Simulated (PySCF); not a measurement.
Job file and geometry (Å, from GFN2-xTB) of an NMR shielding run on `C#CB(N)OCCCC`, C$_{6}$H$_{12}$BNO, PySCF, GIAO PBE0/pcSseg-1 NMR shielding, non-relativistic, gas phase; density fitting, a coarse starting grid and PySCF grid level 2 are the driver's defaults:

```
$ OMP_NUM_THREADS=1 python probes_run.py task.json out

{"job": {"kind": "nmr", "xc": "PBE0", "basis": "pcSseg-1"}, "charge": 0, "multiplicity": 1}
C      2.357384     2.060004    -0.367338
C      2.171233     0.874140    -0.302615
B      1.918161    -0.638568    -0.195740
N      2.582656    -1.502552    -1.077024
O      1.088221    -1.206753     0.720336
C      0.303076    -0.470509     1.620426
C     -1.158705    -0.409573     1.166490
C     -1.334859     0.418964    -0.103500
C     -2.791026     0.467346    -0.549526
H      2.527092     3.096427    -0.433628
H      3.240149    -1.196253    -1.769426
H      2.457363    -2.497856    -1.038140
H      0.362755    -0.981377     2.590216
H      0.695073     0.549107     1.734208
H     -1.752440     0.022635     1.974796
H     -1.511311    -1.427682     0.988928
H     -0.971416     1.433404     0.076651
H     -0.723165    -0.011780    -0.898622
H     -2.893661     1.062215    -1.453987
H     -3.162147    -0.534784    -0.753776
H     -3.413352     0.910388     0.225502
```

Task: What does the program print?

Result: 
```
coarse grid: 17192 points
cycle   1  E = -390.0337359264  dE =  1.051e+00  |g| = 7.419e-01  |ddm| = 3.951e+00
cycle   2  E = -389.9444416540  dE =  8.929e-02  |g| = 1.015e+00  |ddm| = 1.374e+00
cycle   3  E = -390.1463584203  dE = -2.019e-01  |g| = 1.781e-01  |ddm| = 8.610e-01
cycle   4  E = -390.1526218445  dE = -6.263e-03  |g| = 6.167e-02  |ddm| = 1.526e-01
cycle   5  E = -390.1533001127  dE = -6.783e-04  |g| = 3.259e-02  |ddm| = 5.742e-02
cycle   6  E = -390.1535468474  dE = -2.467e-04  |g| = 6.743e-03  |ddm| = 2.385e-02
cycle   7  E = -390.1535561992  dE = -9.352e-06  |g| = 1.759e-03  |ddm| = 5.805e-03
final grid: 165120 points
cycle   8  E = -390.2149832412  dE = -5.349e-05  |g| = 1.321e-02  |ddm| = 4.072e-02
cycle   9  E = -390.2149441807  dE =  3.906e-05  |g| = 1.948e-02  |ddm| = 2.044e-02
cycle  10  E = -390.2150189431  dE = -7.476e-05  |g| = 2.249e-03  |ddm| = 1.238e-02
cycle  11  E = -390.2150200170  dE = -1.074e-06  |g| = 5.130e-04  |ddm| = 1.784e-03
cycle  12  E = -390.2150200596  dE = -4.264e-08  |g| = 3.218e-04  |ddm| = 5.530e-04
cycle  13  E = -390.2150200847  dE = -2.507e-08  |g| = 5.318e-05  |ddm| = 2.407e-04
cycle  14  E = -390.2150200853  dE = -6.403e-10  |g| = 1.516e-05  |ddm| = 5.320e-05
converged SCF energy = -390.2150200853

GIAO shielding tensors (ppm)
atom      isotropic    diamagn.    paramagn.     s11        s22        s33       span
  0 C       88.346     262.286    -173.940     13.488     14.490    237.062    223.574
  1 C       97.157     259.262    -162.105     -4.062      4.957    290.576    294.637
  2 B       80.375     194.621    -114.246     56.052     87.130     97.942     41.890
  3 N      185.338     316.231    -130.893    111.860    202.095    242.059    130.199
  4 O      208.461     396.492    -188.031     67.391    229.383    328.610    261.220
  5 C      116.265     244.850    -128.585     89.486    105.794    153.514     64.027
  6 C      146.778     251.450    -104.672    132.585    143.443    164.305     31.719
  7 C      161.628     250.469     -88.842    148.485    164.878    171.519     23.034
  8 C      169.936     245.451     -75.515    159.376    162.657    187.775     28.399
  9 H       29.740      34.240      -4.500     24.767     25.379     39.075     14.309
 10 H       28.767      29.165      -0.398     23.273     26.440     36.587     13.314
 11 H       28.829      30.535      -1.706     23.200     26.086     37.201     14.000
 12 H       27.407      29.195      -1.788     22.198     27.285     32.738     10.540
 13 H       27.194      32.196      -5.002     23.773     28.195     29.615      5.842
 14 H       30.464      32.429      -1.965     26.273     29.448     35.671      9.398
 15 H       30.113      32.752      -2.639     26.188     29.600     34.552      8.364
 16 H       30.406      34.786      -4.380     25.102     30.616     35.500     10.399
 17 H       30.091      35.352      -5.261     24.549     30.658     35.066     10.517
 18 H       30.367      29.091       1.276     25.505     27.998     37.597     12.092
 19 H       30.836      29.467       1.369     26.560     28.875     37.075     10.515
 20 H       30.786      28.981       1.805     26.564     28.741     37.053     10.489
```

Size and cost of the density-fitted run: 213 basis functions, 110 s wall time on 1 thread of an Intel Xeon, shared host; peak memory 1.1 GiB.
